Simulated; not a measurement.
Results of a calculation; reference values are marked as such.
Eu+, configuration [Xe] 4f7 6s1.

Code: a radial shooting solver on a logarithmic mesh with Libxc functionals. Model: Dirac Kohn-Sham, PBEsol, spin-unpolarised, spherical densities, finite nucleus; open shells fill j = l - 1/2 first; Fermi nuclear charge, rms radius 5.1115 fm.

Energy parts (hartree):
total: -10847.4695
kinetic: 11792.3256
electron-nucleus: -26608.6571
Hartree: 4208.1204
exchange-correlation: -239.2583

Orbitals (lengths in bohr, moments of r in powers of bohr):
[
 {"orbital": "1s1/2", "occ.": "2", "eigenvalue (hartree)": "-1774.944", "<r^4>": "1.227e-06", "<r^2>": "0.0006797", "<r>": "0.02233", "small-component weight": "5.49e-02"},
 {"orbital": "2s1/2", "occ.": "2", "eigenvalue (hartree)": "-291.5225", "<r^4>": "0.0001956", "<r^2>": "0.01063", "<r>": "0.09462", "small-component weight": "1.21e-02"},
 {"orbital": "2p1/2", "occ.": "2", "eigenvalue (hartree)": "-276.6321", "<r^4>": "0.0001213", "<r^2>": "0.007727", "<r>": "0.07908", "small-component weight": "1.22e-02"},
 {"orbital": "2p3/2", "occ.": "4", "eigenvalue (hartree)": "-252.8330", "<r^4>": "0.0001578", "<r^2>": "0.008965", "<r>": "0.08581", "small-component weight": "1.13e-02"},
 {"orbital": "3s1/2", "occ.": "2", "eigenvalue (hartree)": "-64.30454", "<r^4>": "0.007659", "<r^2>": "0.07114", "<r>": "0.2493", "small-component weight": "3.81e-03"},
 {"orbital": "3p1/2", "occ.": "2", "eigenvalue (hartree)": "-57.86532", "<r^4>": "0.006986", "<r^2>": "0.06637", "<r>": "0.2389", "small-component weight": "3.75e-03"},
 {"orbital": "3p3/2", "occ.": "4", "eigenvalue (hartree)": "-53.01496", "<r^4>": "0.008509", "<r^2>": "0.07351", "<r>": "0.2518", "small-component weight": "3.51e-03"},
 {"orbital": "3d3/2", "occ.": "4", "eigenvalue (hartree)": "-41.85331", "<r^4>": "0.006209", "<r^2>": "0.05889", "<r>": "0.2236", "small-component weight": "3.40e-03"},
 {"orbital": "3d5/2", "occ.": "6", "eigenvalue (hartree)": "-40.79747", "<r^4>": "0.006600", "<r^2>": "0.06089", "<r>": "0.2276", "small-component weight": "3.33e-03"},
 {"orbital": "4s1/2", "occ.": "2", "eigenvalue (hartree)": "-12.93106", "<r^4>": "0.1911", "<r^2>": "0.3622", "<r>": "0.5663", "small-component weight": "1.21e-03"},
 {"orbital": "4p1/2", "occ.": "2", "eigenvalue (hartree)": "-10.44396", "<r^4>": "0.2190", "<r^2>": "0.3822", "<r>": "0.5793", "small-component weight": "1.13e-03"},
 {"orbital": "4p3/2", "occ.": "4", "eigenvalue (hartree)": "-9.37208", "<r^4>": "0.2668", "<r^2>": "0.4218", "<r>": "0.6088", "small-component weight": "1.05e-03"},
 {"orbital": "4d3/2", "occ.": "4", "eigenvalue (hartree)": "-5.27525", "<r^4>": "0.3908", "<r^2>": "0.4887", "<r>": "0.6486", "small-component weight": "8.82e-04"},
 {"orbital": "4d5/2", "occ.": "6", "eigenvalue (hartree)": "-5.08305", "<r^4>": "0.4170", "<r^2>": "0.5046", "<r>": "0.6592", "small-component weight": "8.59e-04"},
 {"orbital": "5s1/2", "occ.": "2", "eigenvalue (hartree)": "-1.86715", "<r^4>": "6.895", "<r^2>": "2.150", "<r>": "1.382", "small-component weight": "2.50e-04"},
 {"orbital": "5p1/2", "occ.": "2", "eigenvalue (hartree)": "-1.20058", "<r^4>": "11.98", "<r^2>": "2.767", "<r>": "1.560", "small-component weight": "1.96e-04"},
 {"orbital": "5p3/2", "occ.": "4", "eigenvalue (hartree)": "-1.06030", "<r^4>": "15.40", "<r^2>": "3.129", "<r>": "1.658", "small-component weight": "1.74e-04"},
 {"orbital": "4f5/2", "occ.": "6", "eigenvalue (hartree)": "-0.33475", "<r^4>": "5.672", "<r^2>": "1.274", "<r>": "0.9614", "small-component weight": "4.69e-04"},
 {"orbital": "6s1/2", "occ.": "1", "eigenvalue (hartree)": "-0.31282", "<r^4>": "415.9", "<r^2>": "16.67", "<r>": "3.851", "small-component weight": "3.31e-05"},
 {"orbital": "4f7/2", "occ.": "1", "eigenvalue (hartree)": "-0.31216", "<r^4>": "6.442", "<r^2>": "1.336", "<r>": "0.9809", "small-component weight": "4.58e-04"}
]

The highest occupied level is 4f7/2 at -8.494 eV. The density falls to 0.001 e/bohr^3 at r = 4.51 bohr. Summed over all electrons, <r^2> = 57.40 bohr^2, which gives a Langevin (diamagnetic) susceptibility term of -45.5 x 10^-6 cm^3/mol. For comparison, the ionisation energy in NIST's Atomic Spectra Database is 11.24 eV (semi-empirical). In exact Kohn-Sham theory the highest level is minus the ionisation energy, but local and semilocal functionals leave it too shallow, through self-interaction and a potential that decays too fast; potentials with the right tail come closer. The electron density at the nucleus is 5.784e+05 e/bohr^3.

Beside tabulated values, note that spin-unpolarised runs miss the spin-polarisation part of the exchange energy of open shells.

Run time: the calculation behind this took 0.18 s (wall time) on one thread (processor not recorded).
